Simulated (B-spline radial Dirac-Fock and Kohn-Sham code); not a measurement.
# Relativistic shifts of the levels of Ds⁷⁵⁺

System: Ds⁷⁵⁺ in the configuration [Ar] 3d10 4s2 4p5 (predicted ground configuration).

Both columns are ΔSCF binding energies of the configuration average from a B-spline atomic structure program: non-relativistic Hartree-Fock with a point nucleus, and Dirac-Fock with a finite nucleus and the Coulomb interaction alone, averaged over the two j levels with weights 2j+1.

| shell | Hartree-Fock (eV) | Dirac-Fock (eV) | shift (eV) | shift (%) |
| --- | --- | --- | --- | --- |
| 1s | 151433.2 | 188359.1 | +36925.84 | +24.38 |
| 2s | 31533.3 | 42244.4 | +10711.06 | +33.97 |
| 3s | 11901.5 | 14910.1 | +3008.64 | +25.28 |
| 3d | 10930.4 | 11002.8 | +72.37 | +0.66 |
| 4s | 6065.9 | 7179.6 | +1113.73 | +18.36 |
| 4p | 5895.5 | 6382.9 | +487.46 | +8.27 |

Relativity binds 1s, 2s, 3s, 3d, 4s, 4p more strongly, among those listed most of all 2s in relative terms.

Values without a named source are computed, but for edge energies of neutral atoms, which are taken from tables.
